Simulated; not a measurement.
I3Ti, doublet, at a GFN2-xTB geometry (such geometries of metal compounds can be far from the true shape) (the multiplicity is a formal guess) (all electrons, no relativity).

The input:
Input:
```yaml
crystal:
  periodic: [false, false, false]
  atoms:
    - {symbol: Ti, position_ang: [-0.26398825, 0.29094200, 0.54074495]}
    - {symbol: I, position_ang: [-1.96538900, -1.56820713, -0.23004499]}
    - {symbol: I, position_ang: [0.02545701, 2.17943500, -1.27450510]}
    - {symbol: I, position_ang: [2.04951202, -0.73199625, 1.28008992]}
basis:
  gaussian:
    orbitals: 3-21G.json
hamiltonian:
  xc: {name: SVWN5}
magnetization: {spin_polarized: true, initial_magnetization: 1}
```
The basis file holds 3-21G in the JSON format of the Basis Set Exchange.

Question: Predict the number of basis functions from the program with SVWN5/3-21G.

Answer: 128

Question: What is the computed total energy (SVWN5/3-21G)?

Answer: -21497.693196 Ha

Question: What is the computed <S^2> (SVWN5/3-21G)?

Answer: 0.770
